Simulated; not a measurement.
Consider the ligand exchange at the Si–C bond: `C/N=C(\C)[SiH3]` + `N[SiH2]S` → `N[SiH2]S[SiH3]` + `C/C=N/C`.

Calculated with an electronic-structure code (gas phase, PBE0-D4/def2-TZVP geometries, no zero-point term in ΔE). CCSD(T)/CBS is the MP2 limit (def2-TZVPP, def2-QZVPP) plus CCSD(T) − MP2 in def2-TZVPP, frozen cores. Double bonds are as drawn, so ΔE can hold a change between cis and trans. One conformer a species, not always the lowest.

`C/N=C(\C)[SiH3]`:

```xyz
14

C     1.800   -0.916    0.571
N     1.148    0.296    0.123
C    -0.106    0.271   -0.093
C    -0.979   -0.943    0.086
Si   -0.877    1.893   -0.675
H     2.859   -0.719    0.734
H     1.369   -1.290    1.507
H     1.710   -1.719   -0.171
H    -0.630   -1.767   -0.545
H    -0.944   -1.295    1.122
H    -2.021   -0.740   -0.168
H     0.152    2.952   -0.780
H    -1.945    2.300    0.282
H    -1.536    1.677   -1.994
```

`N[SiH2]S`:

Cartesian coordinates in Å:
```
N 0.264 0.501 -1.314
Si -0.436 -0.012 0.155
S 1.060 -0.375 1.657
H 0.294 1.478 -1.548
H 0.995 -0.020 -1.769
H -1.179 -1.290 0.009
H -1.362 1.076 0.557
H 0.365 -1.358 2.254
```

`N[SiH2]S[SiH3]`:

Cartesian coordinates in Å:
```
N 0.838 -2.070 -1.105
Si 0.182 -1.013 0.063
S 1.111 0.930 0.091
Si -0.631 2.052 0.595
H 0.811 -1.836 -2.085
H 1.658 -2.611 -0.881
H 0.372 -1.666 1.380
H -1.260 -0.779 -0.210
H -1.612 2.050 -0.520
H -0.177 3.439 0.862
H -1.294 1.506 1.809
```

`C/C=N/C`:

Z-matrix (Å, degrees):
```
C
C 1 1.488
H 1 1.095 2 110.4
H 1 1.095 2 110.4 3 117.8
H 1 1.089 2 110.4 3 -121.1
N 2 1.259 1 122.5 3 121.5
H 2 1.103 1 116.5 3 -58.4
C 6 1.438 2 118.1 1 180.0
H 8 1.100 6 113.7 2 0.2
H 8 1.094 6 109.3 2 -121.6
H 8 1.093 6 109.3 2 122.0
```

```tsv
level	ΔE (kcal/mol)
HF/def2-TZVPP	-23.5
HF/def2-QZVPP	-23.5
```

What does CCSD(T)/CBS give? (An estimate is asked.)

The calculation gave: -21.5 kcal/mol. The listed levels differ from it by -2.0, -2.0 kcal/mol.

Largest T1 diagnostic among the species: 0.012.

In def2-TZVPP, CCSD(T) changes the Hartree–Fock value by +2.4 kcal/mol (the triples alone add +0.2 kcal/mol) and MP2 changes it by +1.3 kcal/mol. From PBE to PBE0 (25 % exact exchange), in def2-TZVPP and without D4, ΔE moves by −0.8 kcal/mol.

CCSD(T)/CBS has its own doubt, a few kJ/mol and more with outer-core shells, so smaller differences from it don't rank the levels.

Wall-clock times of runs on species here (8 to 14 atoms): PBE0-D4/def2-TZVPP single point (4 runs), 2.8 to 4 s each on 2 to 4 threads; MP2/def2-QZVPP single point (4 runs), 14 to 43 s each on 2 to 4 threads; PBE0-D4/def2-TZVP relaxation (4 runs), 25 to 58 s each on 2 to 4 threads; PBE0-D4/def2-TZVP vibrational analysis (2 runs), 75 s to 2.5 min each on 2 threads; CCSD(T)/def2-TZVPP single point (4 runs), 33 s to 4.8 min each on 2 to 4 threads. The processor was Arm Neoverse V1. The hosts were shared, so the times are rough. The program was a development build.
